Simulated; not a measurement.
Isolated molecules relaxed with PBE0-D4/def2-TZVP; ΔE leaves out vibrations. CCSD(T)/CBS is the MP2 limit (def2-TZVPP, def2-QZVPP) plus CCSD(T) − MP2 in def2-TZVPP, frozen cores. This one scheme is used for every species. Functionals use def2-TZVPP. B3LYP here is the variant with VWN-RPA as its local correlation; programs differ in this. def2 core potentials past Kr. For Sn outer-core shells are correlated without core-valence functions, which leaves a few kJ/mol of doubt a bond. One conformer a species, not always the lowest. Close contacts that the SMILES don't draw, and that count in the energies: H···Al 1.96 Å in `[AlH2][SiH2][CH2][SnH3]`.

Consider the ligand exchange at the Si–C bond: `[AlH2][SiH2][CH2][SnH3]` + `[OH][AlH2]` → `[AlH2][O][SiH2][AlH2]` + `[CH3][SnH3]`.

| level | ΔE (kcal/mol) | difference from CCSD(T)/CBS |
| --- | --- | --- |
| r2SCAN-D4 | -16.6 | 0.0 |
| B3LYP-D4 | -19.9 | -3.3 |
| ωB97X-V | -18.6 | -2.0 |
| B2PLYP | -21.0 | -4.4 |
| PBE | -15.1 | 1.5 |
| r2SCAN | -17.0 | -0.4 |
| PBE0 | -16.5 | 0.1 |
| B3LYP | -22.8 | -6.2 |
| CCSD/def2-TZVPP | -19.7 | -3.1 |
| MP2/CBS(def2) | -16.0 | 0.6 |
| CCSD(T)/CBS | -16.6 | 0 |

Largest T1 diagnostic among the species: 0.013.

The D4 term adds +2.8 kcal/mol with B3LYP and +1.5 kcal/mol with PBE0; it sums over pairs of atoms, weighted by their polarisabilities, and B3LYP, whose exchange is more repulsive, gets the larger term. In def2-TZVPP, CCSD(T) changes the Hartree–Fock value by +12.6 kcal/mol (the triples alone add +2.0 kcal/mol) and MP2 changes it by +13.2 kcal/mol. From PBE to PBE0 (25 % exact exchange), in def2-TZVPP and without D4, ΔE moves by −1.4 kcal/mol.

CCSD(T)/CBS has its own doubt, a few kJ/mol and more with outer-core shells, so smaller differences from it don't rank the levels.

Wall-clock times of runs on species here (5 to 13 atoms): PBE0-D4/def2-TZVPP single point (4 runs), 0.7 to 4.2 s each; wB97X-V/def2-TZVPP single point (4 runs), 2.2 to 12 s each; MP2/def2-QZVPP single point (3 runs), 4.7 to 26 s each; CCSD(T)/def2-TZVPP single point (4 runs), 2.9 s to 6.9 min each. They ran on 2 to 4 threads of Arm Neoverse V2 or Intel Xeon at 2.6 GHz (where recorded). Some hosts were shared with other jobs. The program was a development build.
